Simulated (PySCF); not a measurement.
Isomers of C9H10O2, mass 150.068 u with the commonest isotopes. Computed with PBE0-D3(BJ)/def2-SVP geometry optimisation, gas phase in PySCF. One conformer each, none proved a minimum here; rigid rotors.

Problem. Order these by rotational constant B, largest first.
A. `[CH3:1][CH2:2][O:3][C:4](=[O:5])[c:6]1[cH:7][cH:8][cH:9][cH:10][cH:11]1` with C1–C2–O3–C4 83°, C2–O3–C4–O5 1°, O3–C4–C6–C7 -179°
B. `[CH3:1][O:2][CH2:3][c:4]1[cH:5][cH:6][cH:7][cH:8][c:9]1[CH:10]=[O:11]` with C1–O2–C3–C4 180°, O2–C3–C4–C5 0°, C8–C9–C10–O11 180°
C. `[CH3:1][O:2][C:3](=[O:4])[c:5]1[cH:6][cH:7][cH:8][c:9]([CH3:10])[cH:11]1` with C1–O2–C3–O4 0°, O2–C3–C5–C6 1°

Solution. B (893.7 MHz), C (657.9 MHz), A (610.8 MHz).

Problem. Order these by dipole moment, largest first.
A. `[CH3:1][CH2:2][O:3][C:4](=[O:5])[c:6]1[cH:7][cH:8][cH:9][cH:10][cH:11]1` with C1–C2–O3–C4 83°, C2–O3–C4–O5 1°, O3–C4–C6–C7 -179°
B. `[CH3:1][O:2][C:3](=[O:4])[c:5]1[cH:6][cH:7][cH:8][c:9]([CH3:10])[cH:11]1` with C1–O2–C3–O4 0°, O2–C3–C5–C6 1° (methyl 3-methylbenzoate)
C. `[CH2:1]=[CH:2][CH2:3][O:4][c:5]1[cH:6][cH:7][c:8]([OH:9])[cH:10][cH:11]1` with C1–C2–C3–O4 -142°, C2–C3–O4–C5 73°, C3–O4–C5–C6 2°, C7–C8–O9–H 1°

Solution. C (2.45 D), A (1.78 D), B (1.60 D).

Problem. Order these by rotational constant C, largest first.
A. `[CH2:1]=[CH:2][CH2:3][O:4][c:5]1[cH:6][cH:7][c:8]([OH:9])[cH:10][cH:11]1` with C1–C2–C3–O4 -142°, C2–C3–O4–C5 73°, C3–O4–C5–C6 2°, C7–C8–O9–H 1°
B. `[CH3:1][O:2][CH2:3][c:4]1[cH:5][cH:6][cH:7][cH:8][c:9]1[CH:10]=[O:11]` with C1–O2–C3–C4 180°, O2–C3–C4–C5 0°, C8–C9–C10–O11 180°
C. `[CH3:1][O:2][C:3](=[O:4])[c:5]1[cH:6][cH:7][cH:8][c:9]([CH3:10])[cH:11]1` with C1–O2–C3–O4 0°, O2–C3–C5–C6 1°

Solution. B (571.2 MHz), C (527.7 MHz), A (512.2 MHz).

```csv
SMILES,point group,Ia (u·Å²),Ib (u·Å²),Ic (u·Å²),κ,μa (D),μb (D),μc (D)
COC(=O)c1cccc(C)c1,–,195.93,768.14,957.63,-0.87,0.55,1.49,0.10
CCOC(=O)c1ccccc1,C1,168.84,827.45,949.93,-0.94,0.31,1.75,0.11
C=CCOc1ccc(O)cc1,C1,195.07,839.10,986.73,-0.91,1.25,2.04,0.57
COCc1ccccc1C=O,Cs,325.61,565.46,884.74,-0.34,0.96,1.37,0.01
```

Cost: 4 timed runs behind this (PBE0-D3(BJ)/def2-SVP geometry optimisation; inputs of 21 atoms) took 68 s to 2.9 min of wall time each, on 1 to 2 threads of various AMD EPYC and Intel Xeon processors (where recorded). Some hosts were shared with other jobs.
